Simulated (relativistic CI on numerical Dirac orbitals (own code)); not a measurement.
**One change at a time: Rf⁺**

Base calculation: Dirac-Coulomb-Breit CI, orbitals from a KLI potential per configuration, QED by a radiative potential, valence Slater integrals scaled by 0.85, P86 correlation energy added to each configuration.

CI space (outside the closed core [Rn] 5f14): 6d7s², 6d²7s, 6d³, 6d7s7p, 7s²7p, 6d²7p, 6d7s7d, 7s²6f, 7s²8p, 7s²8s, 6d7s7f, 7s²9s, 6d7s8s, 7s²7d, 6d²7d, 7s²8d, 7s²9p, 6d²6f, 7s²10s, 6d7s8p, 7s²9d, 7s²10p, 6d²8s, 7s²6g, 7s7p7d, 6d7s6f, 7s²7f, 7s²10d, 6d7s9s, 6d²7f, 6d7p², 7p³, 6f7p², 7p²8p, 7s7p², 7p²7d, 6d7d², 7p7d², 6f7d², 7d²8p, 6d6f², 6f²7p, 6f³, 6f²8p, 6d7f², 7p7f², 6f7f², 7f²8p, 7s6f7p, 6f7p7d. Double excitations out of closed p, d and f shells are left out; levels of such configurations are missing from the list, as are those of other unlisted configurations, and high levels can miss mixing partners. These lack a partner that the ground configuration has and come out too high: 7s²8s, 7s²9s, 7s²8d, 7s²9p, 7s²10s.

Variants: (1) valence Slater integrals scaled by 0.75; (2) self-excluded LDA correlation estimate; (3) configuration mixing switched off; (4) non-relativistic limit. Shifts of the energy above 6d7s² ²D3/2, in cm⁻¹, for the lowest level and the first level of each name with at least 55 % of one term (blank where a level changes its place among those of its configuration and J or its character, or is not in the variant):

```
        Level     Base     Δ(1)    Δ(2)     Δ(3)      Δ(4)
  6d7s² ²D3/2      0.0      0.0     0.0      0.0       0.0
  6d7s² ²D5/2   5254.1    +14.8   -11.5   +341.4   -5254.1
  6d²7s ⁴F3/2  14255.6    -97.2  -291.8  -5839.4  -40459.7
  6d²7s ⁴F5/2  15789.1   -115.8  -288.5  -5761.1  -41993.2
 7s²7p ²P°1/2  16374.6   +384.5  +687.7  +2280.4          
  6d²7s ⁴F7/2  18287.6    -59.9  -291.9  -5696.5  -44491.7
  6d²7s ⁴F9/2  21106.6    -96.4  -288.9  -5598.4  -47310.7
  6d²7s ⁴P1/2  21898.1   -665.9  -245.5  -4457.0  -40928.2
  6d²7s ⁴P5/2  23818.0   -788.4  -262.6  -5128.2  -42848.2
  6d²7s ⁴P3/2  23852.4   -686.1  -277.8  -5272.1  -42882.5
6d7s7p ⁴F°3/2  26298.5   +494.6  +466.8  -4946.5  -10075.1
  6d²7s ²F5/2  26602.2   -923.5  -266.8  -3136.4          
  6d²7s ²P1/2  29083.0   -796.4  -337.4  +2997.7  -38844.9
  6d²7s ²G7/2  29171.9  -1158.4  -286.1  -3379.6          
6d7s7p ⁴F°5/2  29668.2   +300.8  +464.0  -4394.0  -13444.8
 7s²7p ²P°3/2  30522.0   +302.1  +623.2  +3692.3          
  6d²7s ²G9/2  30645.0  -1130.5  -300.0  -3946.2  -44503.9
  6d²7s ²F7/2  32807.9  -1030.3  -288.0  -2213.5          
6d7s7p ⁴D°1/2  35628.2   -414.2  +497.7  -5891.2  -18924.9
6d7s7p ⁴F°7/2  37191.8    +83.6  +473.1  -4834.1  -20968.4
    6d³ ⁴F3/2  39699.5    -63.2  -543.6  -5317.5  -77713.9
6d7s7p ²D°3/2  39966.8    -16.5  +461.5  -1719.4
```

For a near-neutral ion this model can misplace configurations by up to about 10,000 cm⁻¹ (more where the count of f electrons changes) and terms by 10 to 25 % of their spread. Rates follow the energies as ν³ (E1, M1) or ν⁵ (E2), so they and the lifetimes can be off by large factors. The fine structure of a lone outer electron comes out too small, for d and f at times inverted, and misplaced configurations move strength between like terms.

Ionisation energy from the two ground configurations alone: base 14.31 eV; self-excluded LDA correlation estimate 14.47 eV. The NIST ASD value (theoretical) is 14.35 eV.

LS names give the leading component of a level, which can be under half, so a name can repeat, a term be missing and a line seem to break the LS rules.

Cost: 5 timed runs behind this took 6.9 to 8.9 s of wall time each (median 8.8 s), on one thread of Intel Xeon Platinum 8559C (Emerald Rapids). The hosts were shared, so the times are rough.
